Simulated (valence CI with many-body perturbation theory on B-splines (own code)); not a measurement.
## Which ion has this spectrum?

A relativistic CI+MBPT calculation for an atom or ion with 51 electrons gives these levels (cm⁻¹):

| J | Parity | E | g |
| --- | --- | --- | --- |
| 5/2 | odd | 0 | 0.77 |
| 7/2 | odd | 216423 | 0.98 |
| 5/2 | odd | 229583 | 0.91 |
| 3/2 | odd | 237760 | 0.83 |
| 1/2 | odd | 256750 | -0.02 |
| 15/2 | odd | 262620 | 0.99 |
| 9/2 | odd | 272598 | 1.00 |
| 11/2 | odd | 285519 | 0.99 |
| 13/2 | odd | 291662 | 0.98 |
| 7/2 | odd | 309169 | 1.05 |
| 9/2 | odd | 333851 | 1.05 |
| 5/2 | odd | 351672 | 1.21 |
| 11/2 | odd | 364360 | 1.08 |
| 3/2 | odd | 373222 | 1.46 |

The energies are calculated, and their last digits are not significant.

(1) Which is it?
A. Db54+
B. Rf53+
C. Lr52+
D. Sg55+

## Answers

(1) D. Sg55+, ground level (4f5/2^5) J=5/2.

Time and hardware: the run behind this took 6 min of wall time on one thread of Intel Xeon at 2.3 GHz. The host was shared, so the time is rough.
